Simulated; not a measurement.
Removal energies from the oganesson ion Og8+, [Rn] 5f14 6d10, by Delta-SCF beside the eigenvalue of the level emptied. Method: scalar-relativistic Kohn-Sham, BLYP, spin-polarised, spherical densities, finite nucleus; Fermi nuclear charge, rms radius of each element as measured or else 0.836 A^(1/3) + 0.57 fm; computed with a radial shooting solver on a logarithmic mesh with Libxc functionals. Open shells are filled with parallel spins first.

6d: final configuration [Rn] 5f14 6d9; Delta-SCF (eV) 136.79; -eigenvalue (eV) 128.37
6p: final configuration [Hg] 5f14 6p5 6d10; Delta-SCF (eV) 216.23; -eigenvalue (eV) 206.49
5f: final configuration [Rn] 5f13 6d10; Delta-SCF (eV) 264.67; -eigenvalue (eV) 250.79
6s: final configuration [Xe] 4f14 5d10 5f14 6s1 6p6 6d10; Delta-SCF (eV) 328.30; -eigenvalue (eV) 317.16

Run times: 5 timed runs behind this needed 0.27 to 0.28 s of wall time each (median 0.28 s), on one thread (processor not recorded).
